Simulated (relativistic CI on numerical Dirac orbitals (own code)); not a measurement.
**Cf⁹⁵⁺: sensitivity of the levels to the model**

Base calculation: Dirac-Coulomb-Breit CI, KLI orbitals optimised for each configuration, QED by a radiative potential, unscaled Slater integrals.

Configuration list (outside the closed core 1s2): 2s, 2p, 3s, 3p, 3d, 4s, 4p, 4d, 4f, 5s, 5p, 5d, 5f, 5g, 6s, 6p, 6d. Levels of other configurations are missing.

Variants: (1) P86 correlation estimate; (2) one mean potential for all configurations; (3) non-relativistic limit. Shifts of the energy above 2s 2S_1/2, in eV, for the lowest level and the first level of each name with at least 55 % of one term (blank where a level changes its place among those of its configuration and J or its character, or is not in the variant):

```tsv
Level	Base	Δ(1)	Δ(2)	Δ(3)
2s 2S_1/2	0.0	0.0	0.0	0.0
2p 2P°_1/2	314.8	-0.3	+0.8	-131.8
2p 2P°_3/2	6044.0	-0.3	+0.5	-5860.9
3s 2S_1/2	22095.6	+0.9	-0.5	-4491.8
3p 2P°_1/2	22175.0	+1.0	-0.3	-4519.8
3p 2P°_3/2	23889.0	+1.0	-0.3	-6233.9
3d 2D_3/2	23898.5	+1.2	-0.7	-6221.2
3d 2D_5/2	24314.5	+1.2	-0.7	-6637.2
4s 2S_1/2	29534.8	+1.5	-0.6	-5792.0
4p 2P°_1/2	29565.7	+1.5	-0.5	-5801.7
4p 2P°_3/2	30278.8	+1.5	-0.5	-6514.8
4d 2D_3/2	30283.1	+1.6	-0.7	-6510.0
4f 2F°_5/2	30460.2	+1.6	-0.7	-6686.5
4d 2D_5/2	30460.4	+1.6	-0.7	-6687.3
```

At this charge energies of transitions that change n are usually good to better than 1 %, and those within a shell (Δn = 0) to a few per cent.

Ionisation energy from the two ground configurations alone: base 38441.3 eV. The NIST ASD value (theoretical) is 38443.5 eV.

Cost: 4 timed runs behind this needed 0.16 to 0.73 s of wall time each, on one thread (processor not recorded).
